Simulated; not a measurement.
A nudged elastic band was laid between two geometries of BClH2O + H2S (8 atoms, charge 0, multiplicity 1).

Level of theory: RKS B3LYP-D4/6-31G*.

```json
{
 "movable images": "7",
 "climbing image": "yes",
 "spring": "5.0 eV/Å²",
 "optimiser": "quadratic models (default)",
 "start path": "through a guess of the saddle point",
 "force threshold": "0.05 eV/Å",
 "iteration limit": "60",
 "end points": "relaxed"
}
```

First end point:

```xyz
8
Properties=species:S:1:pos:R:3
B -0.051 -0.383 0.144
O -0.464 -0.871 1.330
H -1.412 -0.720 1.462
Cl 1.675 -0.545 -0.249
H -0.777 0.104 -0.665
S 0.427 2.670 1.545
H 1.306 2.742 0.523
H 1.203 1.810 2.237
```

Last end point:

```xyz
8
Properties=species:S:1:pos:R:3
B 0.159 0.562 0.150
O -0.025 -0.080 1.766
H -0.608 -0.862 1.760
Cl 1.485 -0.482 -0.530
H -0.922 0.380 -0.326
S 0.486 2.378 0.462
H 1.798 2.284 0.772
H -0.467 0.629 2.273
```

**Question.** What changes between the two ends?

**Answer.** Bonds broken: S6–H8. Bonds formed: B1–S6, O2–H8. BClH2O + H2S becomes BClH4OS.

**Question.** What energy profile does the band end with?

**Answer.** It converged. The highest image is number 5 of 0 to 8, 116.9 kJ/mol above the first end and 61.3 kJ/mol above the last; the last end lies 55.6 kJ/mol above the first. A vibrational analysis at the climbing image gives one clearly imaginary mode, 1263i cm⁻¹: a first-order saddle point. The orbitals stay closed-shell, which can raise the energy where a bond breaks towards radicals; this wasn't checked here.

```tsv
image	path coordinate (Å)	energy (kJ/mol)	S6–H8 (Å)	B1–S6 (Å)	O2–H8 (Å)
0	0.00	0.0	1.35	3.39	3.28
1	0.59	0.2	1.35	3.48	3.02
2	1.18	1.2	1.35	3.46	2.75
3	1.77	7.1	1.35	3.15	2.43
4	2.37	43.9	1.36	2.57	1.93
5	2.96	116.9	1.59	2.08	1.31
6	3.40	69.4	2.09	1.94	1.01
7	3.85	56.2	2.53	1.88	0.98
8	4.29	55.6	2.69	1.87	0.98
```

**Question.** What is the geometry of the highest image?

**Answer.** 
```xyz
8
Properties=species:S:1:pos:R:3:forces:R:3
B 0.157 0.252 0.200 0.01 -0.01 0.00
O -0.093 -0.189 1.642 -0.01 0.00 0.00
H -0.980 -0.577 1.736 0.00 -0.01 0.00
Cl 1.696 -0.424 -0.474 -0.01 0.00 0.00
H -0.804 0.184 -0.504 0.00 0.00 0.00
S 0.333 2.241 0.793 0.00 0.00 0.00
H 1.650 2.212 1.088 0.00 0.00 0.00
H -0.053 1.108 1.844 0.00 0.01 0.00
```

**Question.** What are the harmonic wavenumbers there?

**Answer.** 1263i, 194, 257, 352, 437, 466, 609, 662, 749, 880, 975, 1025, 1173, 1289, 1509, 2663, 2686, 3736 cm⁻¹.

The band took 20 iterations and about 8 core-minutes.

The run took 7.7 min on 1 thread of Arm Neoverse V1 (shared host), peak memory 0.17 GiB.
